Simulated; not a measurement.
Reaction (redistribution): `[OH][GeH2][SiH2]S` + `BC(F)[SiH3]` → `[BH2][GeH2][OH]` + `FC([SiH3])[SiH2]S`

Isolated molecules relaxed with PBE0-D4/def2-TZVP; ΔE leaves out vibrations. CCSD(T)/CBS adds triple-zeta CCSD(T) − MP2 to the extrapolated MP2 energy (def2 sets, frozen cores). DFT in def2-TZVPP. For Ge outer-core shells are correlated without core-valence functions, which leaves a few kJ/mol of doubt a bond. Scalar relativity is left out up to krypton. Each species was taken in one conformer, which may not be the lowest.

CCSD(T)/CBS gives +51.6 kJ/mol.

Q: Another level gave +63.2 kJ/mol. Which?
A. SCS-MP2/def2-TZVPP
B. PBE-D4/def2-TZVPP
C. ωB97X-V/def2-TZVPP
D. r2SCAN/def2-TZVPP

A: D. r2SCAN 63.2, ωB97X-V 53.7, PBE-D4 67.9, SCS-MP2/def2-TZVPP 48.2 kJ/mol.

Largest T1 diagnostic among the species: 0.013.

From PBE to PBE0 (25 % exact exchange), in def2-TZVPP and without D4, ΔE moves by −3.6 kJ/mol. In def2-TZVPP, CCSD(T) changes the Hartree–Fock value by +11.0 kJ/mol (the triples alone add +2.5 kJ/mol) and MP2 changes it by +13.4 kJ/mol.

CCSD(T)/CBS has its own doubt, a few kJ/mol and more with outer-core shells, so smaller differences from it don't rank the levels.

Wall times of runs on species here (8 to 12 atoms): PBE-D4/def2-TZVPP single point (4 runs), 1.9 to 3.2 s each on 2 to 4 threads; PBE0-D4/def2-TZVP vibrational analysis (2 runs), 89 s to 2.2 min each on 2 threads. They ran on various AMD EPYC, Arm Neoverse and Intel Xeon processors. The hosts were shared, so the times are rough. The program was a development build.
